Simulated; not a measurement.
Values are calculated unless marked as measured or tabulated.
The fermium ion Fm33+, 67 electrons, occupied as [Kr] 4d10 4f14 5s2 5p5.

Level of theory: scalar-relativistic Kohn-Sham, LDA (Slater exchange, VWN5 correlation), spin-polarised, spherical densities, finite nucleus; open shells are filled with parallel spins first (spin-orbit coupling, left out, can overturn this in heavy ions); Fermi nuclear charge, rms radius 5.89 fm (estimated from 0.836 A^(1/3) + 0.57 fm) (a radial shooting solver on a logarithmic mesh with Libxc functionals).

Energy parts (eV):
| part | energy |
|---|---|
| total | -930279.84 |
| kinetic | 1139058.38 |
| electron-nucleus | -2325960.82 |
| Hartree | 270002.89 |
| exchange-correlation | -13380.29 |

Orbitals (lengths in bohr, moments of r in powers of bohr; <r^-3> diverges for s and p1/2; r(max) is where P^2 peaks):
orbital  occ.  eigenvalue (eV)  <1/r>  <r^-3>      <r>    r(max)
1s up       1        -143486.3  143.6       -  0.01201  0.006927
1s down     1        -143485.8  143.6       -  0.01201  0.006926
2s up       1        -28555.90  33.92       -  0.05034   0.04228
2s down     1        -28555.63  33.92       -  0.05034   0.04228
2p up       3        -23168.24  26.91   68300  0.04811   0.03708
2p down     3        -23167.89  26.91   68300  0.04811   0.03708
3s up       1        -8137.955  12.41       -   0.1301    0.1203
3s down     1        -8137.666  12.41       -   0.1301    0.1203
3p up       3        -6668.951  10.47   17180   0.1362    0.1252
3p down     3        -6668.643  10.47   17180   0.1362    0.1252
3d up       5        -5556.204  9.610    1758   0.1244    0.1027
3d down     5        -5555.910  9.610    1758   0.1244    0.1027
4s up       1        -2874.626  5.482       -   0.2776    0.2659
4s down     1        -2874.177  5.482       -   0.2776    0.2659
4p up       3        -2391.299  4.719    4821   0.3018    0.2879
4p down     3        -2390.801  4.719    4822   0.3017    0.2879
4d up       5        -1964.493  4.275   461.3   0.3099    0.2894
4d down     5        -1963.942  4.276   461.5   0.3098    0.2894
4f up       7        -1536.853  3.957   108.4   0.2962    0.2454
4f down     7        -1536.307  3.958   108.4   0.2960    0.2454
5s up       1        -1339.541  2.716       -   0.5326    0.5256
5s down     1        -1337.497  2.718       -   0.5324    0.5253
5p up       3        -1163.221  2.398    1568   0.5828    0.5772
5p down     2        -1161.037  2.398    1569   0.5827    0.5770

The highest occupied level is 5p down at -1161.0 eV. The density falls to 0.001 e/bohr^3 at r = 1.33 bohr. The electron density at the nucleus is 1.362e+07 e/bohr^3 (large components only). Summed over all electrons, <r^2> = 6.211 bohr^2, which gives a Langevin (diamagnetic) susceptibility term of -4.92 x 10^-6 cm^3/mol.

The run behind this took 0.23 s on one thread (processor not recorded).
